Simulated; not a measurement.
`BOCO[SiH3]` + `[OH][Al]([SH])[SH]` → `[SiH3][O][Al]([SH])[SH]` + `BOCO`  (ligand exchange at the Si–O bond)

Program: an electronic-structure code. Geometries: PBE0-D4/def2-TZVP. ΔE: electronic, gas phase. CBS: MP2 limit from def2 TZ/QZ plus the TZ coupled-cluster correction, frozen cores. DFT in def2-TZVPP. B3LYP here is the variant with VWN-RPA as its local correlation; programs differ in this. HSE06 is defined as in plane-wave codes. One conformer a species, not always the lowest.

`BOCO[SiH3]`:

Z-matrix (Å, degrees):
```
C
O 1 1.412
O 1 1.381 2 110.5
H 1 1.096 2 106.6 3 120.7
H 1 1.094 2 110.0 3 -119.4
B 2 1.345 1 121.7 3 107.8
Si 3 1.657 1 123.5 2 58.5
H 6 1.201 2 119.9 1 2.5
H 6 1.195 2 116.9 1 -178.1
H 7 1.483 3 111.9 1 -79.4
H 7 1.481 3 105.5 1 161.2
H 7 1.488 3 109.4 1 42.0
```

`[OH][Al]([SH])[SH]`:

```xyz
7

O     0.227   -1.960   -0.586
Al    0.098   -0.359   -0.076
S     1.750    0.382    1.125
S    -1.647    0.831   -0.625
H    -0.417   -2.424   -1.117
H     1.204    1.602    1.261
H    -1.214    1.928    0.018
```

`[SiH3][O][Al]([SH])[SH]`:

```xyz
10

Si    0.496    1.784    0.291
O    -0.033    0.270    0.027
Al   -0.394   -1.346   -0.222
S    -2.387   -1.947   -0.838
S     1.111   -2.885    0.063
H     1.981    1.803    0.374
H    -0.064    2.298    1.568
H     0.064    2.671   -0.821
H    -2.817   -0.672   -0.847
H     2.043   -1.977    0.404
```

`BOCO`:

Cartesian coordinates in Å:
```
B -1.257 0.014 -0.949
O -0.148 -0.574 -0.467
C 0.479 -0.113 0.715
O 1.625 0.601 0.424
H -1.769 0.918 -0.344
H -1.697 -0.413 -1.975
H 0.688 -1.004 1.317
H -0.188 0.564 1.255
H 2.267 0.007 0.025
```

Problem. Is it downhill or uphill in electronic energy at CCSD(T)/CBS, and by how much? (Best estimate.)

Solution. Computed: Downhill: ΔE = -27.4 kJ/mol.

Problem. What do these levels give: B97M-V, ωB97M-V, B2PLYP, B3LYP, r2SCAN0, HSE06, CAM-B3LYP, RPA@PBE/def2-TZVPP, CCSD(T)/def2-SVP, MP2/def2-TZVPP, HF/def2-QZVPP, MP2/CBS(def2)? (Best estimate.)

Solution. The calculation gave: B97M-V -30.1, ωB97M-V -27.1, B2PLYP -29.0, B3LYP -29.7, r2SCAN0 -29.6, HSE06 -29.0, CAM-B3LYP -29.4, RPA@PBE/def2-TZVPP -28.3, CCSD(T)/def2-SVP -33.8, MP2/def2-TZVPP -27.5, HF/def2-QZVPP -37.0, MP2/CBS(def2) -26.3 kJ/mol.

Largest T1 diagnostic among the species: 0.013.

Leaving LDA and LC-ωPBE aside and taking each functional with its dispersion term where it has one, the values, not all of them listed here, spread over 8.7 kJ/mol, from BHLYP-D4 to revPBE-D4. At CCSD(T), def2-SVP lies −6.4 kJ/mol from the extrapolated value and def2-TZVPP −1.2 kJ/mol.

Wall-clock times of runs on species here (7 to 12 atoms): PBE-D4/def2-TZVPP single point (4 runs), 2 to 3 s each; LC-wPBE/def2-TZVPP single point (2 runs), 2.8 to 3.1 s each; BHLYP-D4/def2-TZVPP single point (4 runs), 2.8 to 4.4 s each; wB97M-V/def2-TZVPP single point (4 runs), 9 to 15 s each; PBE0-D4/def2-TZVP relaxation (4 runs), 21 to 97 s each; PBE0-D4/def2-TZVP vibrational analysis (4 runs), 75 s to 3.2 min each. They ran on 2 to 4 threads of Arm Neoverse V2 or Intel Xeon Platinum 8375C (where recorded). Some hosts were shared with other jobs. The program was a development build.
